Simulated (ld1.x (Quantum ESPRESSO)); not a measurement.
**At: one change to a TM semilocal potential, before and after**

```json
{
  "Element": "At",
  "Generator": "ld1.x (Quantum ESPRESSO) 7.5",
  "Type": "norm-conserving Troullier–Martins (semilocal form)",
  "Functional": "PBE",
  "Relativity": "scalar-relativistic",
  "Frozen core": "[Xe] 4f14",
  "Valence charge": "17",
  "Reference configuration": "5d10 6s2 6p5",
  "Partial waves": "6s (bound): rc 1.85 bohr; 6p (bound): rc 1.60 bohr; 5d (bound): rc 1.35 bohr",
  "Local potential": "the d channel",
  "Core correction": "none"
}
```

Change: all radii scaled by about 1.29 (s 2.38, p 2.06, d 1.74 bohr).

Cutoffs: the cutoffs (Ry, on a coarse ladder) from which the occupation-weighted sum of valence levels, in a spherical-Bessel basis at the reference potential, stays within 10 and 1 mRy of its value at 400 Ry; they do not see the model core or the augmentation charge, which bear on the density cutoff. Errors are all-electron minus pseudo energies relative to the spin-unpolarised reference configuration.

Task: Predict the effect on cutoff, ghosts and configuration errors.

Result: The potential gets softer (90 Ry and 160 Ry → 70 Ry and 110 Ry); of the 7 tests that both files solve, the error grows in 3 and shrinks in 4 by more than 15 % and 0.3 meV (median size 19.8 → 6.4 meV); neither file shows a bound ghost. A larger radius leaves more room for a smooth pseudo-wave, so fewer plane waves are needed. A semilocal file is local in each channel, so a ghost entry of none says nothing of the separable form that plane-wave codes build from it.

```tsv
quantity	base	changed
cutoff, loose	90 Ry	70 Ry
cutoff, tight	160 Ry	110 Ry
loose cutoff by channel (10 mRy a level)	s 30 Ry, p 45 Ry, d 50 Ry	s 12 Ry, p 12 Ry, d 50 Ry
bound ghosts	none	none
error for 5d10 6s2 6p4, meV [ΔE 10.48 eV]	+2.1	-2.9
error for 5d10 6s2 6p3, meV [ΔE 29.19 eV]	+20	-2.3
error for 5d10 6s2 6p2, meV [ΔE 56.81 eV]	+53	+6.4
error for 5d10 6s1 6p6, meV [ΔE 12.87 eV]	+2.3	-21
error for 5d10 6s2 6p1, meV [ΔE 93.93 eV]	+78	+30
error for 5d10 6s2 6p4.5, meV [ΔE 4.27 eV]	-0.5	-1.6
error for 5d9 6s2 6p5, meV [ΔE 46.37 eV]	+222	-80
```

Timing: of two timed runs behind this, the shorter took 1.4 s of wall time and the longer 2.8 s, on one thread (processor not recorded).
